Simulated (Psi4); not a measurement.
octasulfur (S8), singlet, geometry from GFN2-xTB. Base run: PBE0/3-21G (Psi4 1.11).

Input for Psi4:
```
memory 2 GB

molecule {
0 1
S     1.75411790   -1.78962887    0.07332880
S     1.52958456   -0.06385551    1.13564303
S     1.91565693    1.61650911    0.04727578
S     0.12771566    2.07563782   -0.95606029
S    -1.36295301    1.78306853    0.41879447
S    -2.36887737    0.11051203   -0.23977795
S    -1.52527058   -1.63948521    0.44497305
S    -0.06997411   -2.09275791   -0.92417688
}

set {
  basis 3-21g
}

energy('pbe0')
print_variables()
```

The base run was repeated with changes; each row names its change, and settings that it needs were set with it.

| change | ΔE vs base (kcal/mol) | <S^2> | SCF cycles | dipole (D) |
|---|---|---|---|---|
| base | 0.000 | 0.000 | 8 | 0.13 |
| charge = 1; multiplicity = 2 | 209.8 | 0.758 | 10 | - |
| charge = 0; multiplicity = 5 | 137.8 | 6.015 | 17 | 0.66 |
| charge = 2; multiplicity = 1 | 541.2 | 0.000 | 10 | - |
| reference = unrestricted | 0.000 | 0.000 | 8 | 0.13 |
| charge = -1; multiplicity = 2 | -35.39 | 0.756 | 12 | - |
| charge = 1; multiplicity = 4 | 285.7 | 3.761 | 15 | - |
| charge = 0; multiplicity = 3 | 65.3 | 2.006 | 13 | 0.64 |

Open shells are given as the SCF converged; they aren't shown to be the lowest states, and a large step between rows can be another state.

All states are at the same geometry, so the differences are vertical. Another spin state of an ion may lie lower. Anions depend strongly on diffuse functions, and one that lies above the neutral species isn't bound at this level. A row whose <S^2> is well above S(S+1) is a mixture of spin states.
